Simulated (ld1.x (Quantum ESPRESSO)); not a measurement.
**PW91 ultrasoft dataset for Ca, scalar-relativistic all-electron reference.**

Ca, ultrasoft, made with ld1.x (Quantum ESPRESSO) 7.5 (PW91, scalar-relativistic). Core [Ne] 3s2, reference 3p6 3d0 4s0 4p0 (charge +2). Waves: 4s (bound, empty): rcut 2.40, rcutus 2.55 bohr; 4s channel at -0.5 Ry: rcut 2.40, rcutus 2.55 bohr; 3p (bound): rcut 2.20, rcutus 2.40 bohr; 4p (bound, empty): rcut 2.20, rcutus 2.40 bohr; 3d (bound, empty): rcut 2.40, rcutus 2.55 bohr; 3d channel at 3.6 Ry: rcut 2.40, rcutus 2.55 bohr. Local part: all-electron potential smoothed inside 2.05 bohr (lloc = -1). Core correction: none. Augmentation charge: PSQ, inside the norm-conserving radii.

All-electron outer shells of the reference configuration (PW91, scalar-relativistic, ld1.x):

```
shell  level (eV)  outermost node (bohr)  outermost maximum (bohr)
   3s      -62.30                   0.45                      0.99
   3p      -43.14                   0.42                      1.04
   3d      -16.05                      –                      1.21
   4s      -14.73                   1.40                      2.91
   4p      -10.77                   1.56                      3.29
```

(1) Is the overlap operator S = 1 + Σ q|β⟩⟨β| positive definite (Bessel basis up to 400 Ry)?

## Answers

(1) No: its lowest eigenvalue is -0.203, in the s channel, so the generalised eigenproblem breaks down once the basis is large enough.

Its largest configuration-test error is +776 meV (3p6 3d0 4s2 4p0). Test run stopped at test 6 of 7 (negative rho).

The ghost test of this file was not conclusive. Its overlap operator is not positive definite in a basis up to 400 Ry (lowest eigenvalue s -0.20), so the file is unfit for use: the generalised eigenproblem breaks down once the basis is large enough, and its test numbers describe a broken file.

Time and hardware: the run behind this needed 2.8 s of wall time on one thread (processor not recorded).
